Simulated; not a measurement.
Question: The mean radii <r> (bohr) of the occupied orbitals of an atom or ion are listed with their occupations. Calculated with a radial shooting solver on a logarithmic mesh with Libxc functionals: Dirac Kohn-Sham, LDA (Slater exchange, Perdew-Wang correlation), spin-unpolarised, spherical densities, finite nucleus; Fermi nuclear charge, rms radius of each element as measured or else 0.836 A^(1/3) + 0.57 fm.

orbital  occ.      <r>
1s1/2       2  0.01144
2s1/2       2  0.04707
2p1/2       2  0.03734
2p3/2       4  0.04919
3s1/2       2   0.1234
3p1/2       2   0.1150
3p3/2       4   0.1361
3d3/2       4   0.1165
3d5/2       6   0.1225
4s1/2       2   0.2656
4p1/2       2   0.2619
4p3/2       4   0.3018
4d3/2       4   0.2944
4d5/2       6   0.3056
4f5/2       6   0.2866
4f7/2       8   0.2918
5s1/2       2   0.5317
5p1/2       2   0.5442
5p3/2       4   0.6215
5d3/2       4   0.6635
5d5/2       6   0.6869
6s1/2       2    1.045
6p1/2       2    1.102
5f5/2       5   0.7991
6p3/2       4    1.244

Name the element and its charge. Open shells, if any, fill j = l - 1/2 first.

Answer: Z = 103, lawrencium, charge +12: Lr12+ in [Rn] 5f5. The 1s radius gives Z: for a bare nucleus <r> = (2 gamma + 1)/(2Z) with gamma = sqrt(1 - (Z/c)^2), 0.01126 bohr for Z = 103, and screening makes it slightly larger (0.01144 here). The occupations add up to 91, and the charge is Z minus that.

The calculation behind this took 0.19 s on one thread (processor not recorded).
